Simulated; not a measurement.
Mn(nacnacMe)2 (C14H26MnN4). Total charge 0; sextet. Geometry PBE-D4/def2-SVP; atoms count from 1.

```xyz
45

Mn   -0.005    0.015   -0.002
N    -1.326   -0.374   -1.536
C    -2.720   -0.575   -1.175
C    -0.958   -0.450   -2.821
C    -2.009   -0.745   -3.875
C     0.371   -0.268   -3.286
C     1.565    0.023   -2.573
C     2.831    0.152   -3.398
N     1.632    0.182   -1.246
C     2.911    0.478   -0.621
H    -3.405    0.171   -1.642
H    -2.832   -0.477   -0.076
H    -3.103   -1.584   -1.456
H    -2.509   -1.718   -3.681
H    -2.811    0.023   -3.868
H    -1.571   -0.778   -4.888
H     0.497   -0.366   -4.373
H     2.634   -0.003   -4.474
H     3.597   -0.585   -3.075
H     3.292    1.155   -3.271
H     3.362    1.432   -0.981
H     3.672   -0.321   -0.785
H     2.770    0.575    0.475
N     0.137   -1.364    1.526
C     0.456   -2.732    1.153
C    -0.044   -1.053    2.815
C     0.090   -2.142    3.863
C    -0.357    0.248    3.290
C    -0.549    1.465    2.582
C    -0.885    2.687    3.416
N    -0.457    1.589    1.252
C    -0.681    2.885    0.634
H     1.407   -3.098    1.608
H     0.575   -2.795    0.053
H    -0.339   -3.460    1.441
H    -0.630   -2.967    3.679
H     1.102   -2.600    3.839
H    -0.087   -1.750    4.881
H    -0.470    0.327    4.379
H    -0.919    2.446    4.494
H    -1.868    3.113    3.125
H    -0.138    3.495    3.264
H     0.047    3.661    0.970
H    -1.700    3.293    0.832
H    -0.574    2.791   -0.466
```

Single mean-field runs in def2-TZVP are fitted with def2-universal-jkfit.

(1) Estimate the Mulliken populations of the heavy atoms from the PBE0/def2-TZVP orbitals of the program.

(2) Where does the spin sit?

(3) And the Mayer bond orders between heavy atoms (over 0.3)?

Results:

(1) 
```
atom  charge (e)  spin (α − β)  d electrons
 Mn1        0.56          4.93         5.28
  N2       -0.29         -0.03            –
  C3       -0.31          0.00            –
  C4        0.24          0.03            –
  C5       -0.39          0.00            –
  C6       -0.41          0.00            –
  C7        0.24          0.03            –
  C8       -0.39          0.00            –
  N9       -0.29         -0.03            –
 C10       -0.32          0.00            –
 N24       -0.29         -0.02            –
 C25       -0.32          0.00            –
 C26        0.24          0.03            –
 C27       -0.39          0.00            –
 C28       -0.41          0.00            –
 C29        0.24          0.03            –
 C30       -0.39          0.00            –
 N31       -0.30         -0.03            –
 C32       -0.31          0.00            –
```
Mulliken values depend strongly on the basis.

(2) Summed by element: Mn 4.93, N -0.10, C 0.15, H 0.03, of 5 unpaired in all. Largest on single atoms: Mn1 4.93, C26 0.03, C7 0.03.

(3) Mn1–N2 0.55 (2.06 Å); Mn1–N9 0.55 (2.06 Å); Mn1–N24 0.55 (2.06 Å); Mn1–N31 0.55 (2.06 Å); N2–C3 0.96 (1.45 Å); N2–C4 1.46 (1.34 Å); C4–C5 0.97 (1.52 Å); C4–C6 1.37 (1.42 Å); C6–C7 1.37 (1.42 Å); C7–C8 0.97 (1.52 Å); C7–N9 1.46 (1.34 Å); N9–C10 0.96 (1.45 Å); N24–C25 0.96 (1.45 Å); N24–C26 1.46 (1.34 Å); C26–C27 0.97 (1.52 Å); C26–C28 1.37 (1.42 Å); C28–C29 1.37 (1.42 Å); C29–C30 0.97 (1.52 Å); C29–N31 1.46 (1.34 Å); N31–C32 0.96 (1.45 Å).
